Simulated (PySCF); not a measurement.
29Si chemical shifts

PySCF 2.14 calculation with σ from GIAO-PBE0/pcSseg-1 and GFN2-xTB structure; gas phase, one computed conformer, relativity neglected, rapidly exchanging positions averaged.

Shieldings were converted by a linear fit to measured shifts: 29Si (scatter 8.9 ppm rms, 25.8 ppm with the 6 outliers that the fit left out vs TMS, solution or neat liquid). A few per cent of atoms miss by over 2 rms, more outside the fitted compound classes.

Question: Give the 29Si shifts of `CS[Si@H](C[SiH3])[SiH2]F`, `C1=C[C@H](c2ccco2)[SiH2][SiH2]1`.

Answer: 
| compound | environment | δ (ppm) |
| --- | --- | --- |
| [CH3:1][S:2][Si@H:3]([CH2:4][SiH3:5])[SiH2:6][F:7] | Si6: silicon bonded to F, Si, 2 H | 0.4 |
| [CH3:1][S:2][Si@H:3]([CH2:4][SiH3:5])[SiH2:6][F:7] | Si3: silicon bonded to C, S, Si, H | -23.6 |
| [CH3:1][S:2][Si@H:3]([CH2:4][SiH3:5])[SiH2:6][F:7] | Si5: silicon bonded to C, 3 H | -69.9 |
| [CH:1]1=[CH:2][C@H:3]([c:4]2[cH:5][cH:6][cH:7][o:8]2)[SiH2:9][SiH2:10]1 | Si9: silicon bonded to C, Si, 2 H, in a 5-membered ring | -57.7 |
| [CH:1]1=[CH:2][C@H:3]([c:4]2[cH:5][cH:6][cH:7][o:8]2)[SiH2:9][SiH2:10]1 | Si10: silicon bonded to C, Si, 2 H, in a 5-membered ring | -64.8 |

Question: Order these by 29Si shift, lowest first.
A. C/C=C(/[SiH3])CF
B. C#C[C@@H]1CC[C@H]1N[SiH2]F
C. CCC/C(C)=C(/[SiH3])CF

Answer: C (-79.8 ppm, silicon bonded to C, 3 H), A (-66.4 ppm, silicon bonded to C, 3 H), B (-20.9 ppm, silicon bonded to F, N, 2 H).

Run times: 5 timed runs behind this (PBE0/pcSseg-1 NMR shielding; inputs of 15 to 24 atoms) took 15 s to 1.9 min of wall time each (median 62 s), on one thread of Arm Neoverse N1 or Arm Neoverse V2. The hosts were shared, so the times are rough.
